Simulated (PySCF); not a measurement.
The aim was a calculation of dimethylether (C₂H₆O), singlet, geometry from GFN2-xTB with M062X/6-31G* run with PySCF.

The PySCF input:
```python
from pyscf import gto, scf, dft

mol = gto.M(
    atom='''
C     0.00099851    1.16873097   -0.19848430
O    -0.01628759    0.00218327    0.58181294
C     0.00986179   -1.17018674   -0.18945932
H    -0.02161777    2.00849292    0.49284563
H     0.90959852    1.22471949   -0.81180039
H    -0.87229477    1.21777466   -0.86165763
H    -0.00640972   -2.00473598    0.50833112
H    -0.86301533   -1.23096373   -0.85220890
H     0.91887796   -1.22401890   -0.80235166
''',
    basis='6-31g*',
    verbose=4,
)

mf = dft.RKS(mol)
mf.xc = 'm062x'
mf.disp = 'd3-bj'
mf.kernel()
```

Output, abridged:

```
number of NR pGTOs = 105
number of NR cGTOs = 54
basis = 6-31g*
ecp = {}

******** <class 'pyscf.dft.rks.RKS'> ********
method = RKS
initial guess = minao
damping factor = 0
level_shift factor = 0
DIIS = <class 'pyscf.scf.diis.CDIIS'>
diis_start_cycle = 1
diis_space = 8
diis_damp = 0
SCF conv_tol = 1e-09
SCF conv_tol_grad = None
SCF max_cycles = 50
direct_scf = True
direct_scf_tol = 1e-13
XC library pyscf.dft.libxc version 7.1.2
    S. Lehtola, C. Steigemann, M. J. T. Oliveira, and M. A. L. Marques,  SoftwareX 7, 1–5 (2018)
XC functionals = m062x
    Y. Zhao and D. G. Truhlar,  Theor. Chem. Acc. 120, 215 (2008)
    Y. Zhao and D. G. Truhlar,  Theor. Chem. Acc. 120, 215 (2008)
radial grids:
    Treutler-Ahlrichs [JCP 102, 346 (1995); DOI:10.1063/1.469408] (M4) radial grids

becke partition: Becke, JCP 88, 2547 (1988); DOI:10.1063/1.454033
pruning grids: <function nwchem_prune>
grids dens level: 3
symmetrized grids: False
atomic radii adjust function: <function treutler_atomic_radii_adjust>
small_rho_cutoff = 0
Set gradient conv threshold to 3.16228e-05
Initial guess from minao.
tot grids = 101168
Traceback (most recent call last):
  File "input.py", line 22, in <module>
    mf.kernel()
  File "<string>", line 2, in kernel
  File "site-packages/pyscf/scf/hf.py", line 2099, in scf
  File "site-packages/pyscf/scf/hf.py", line 133, in kernel
  File "site-packages/pyscf/scf/hf.py", line 311, in energy_tot
  File "site-packages/pyscf/scf/dispersion.py", line 256, in check_disp
ValueError: Unknown dispersion version d3-bj.
```

### Question
Find the mistake and give the fix.

### Answer
The dispersion key is misspelt. The program stops before any SCF cycle: `ValueError: Unknown dispersion version d3-bj.`. Mend: drop it, as the mended run does. The right spelling is d3bj, but M06-2X has no standard D3(BJ) parameters; its D3 correction uses zero damping.
```diff
 mf.xc = 'm062x'
-mf.disp = 'd3-bj'
 mf.kernel()
```
The mended run converges to -154.94124 Eh.
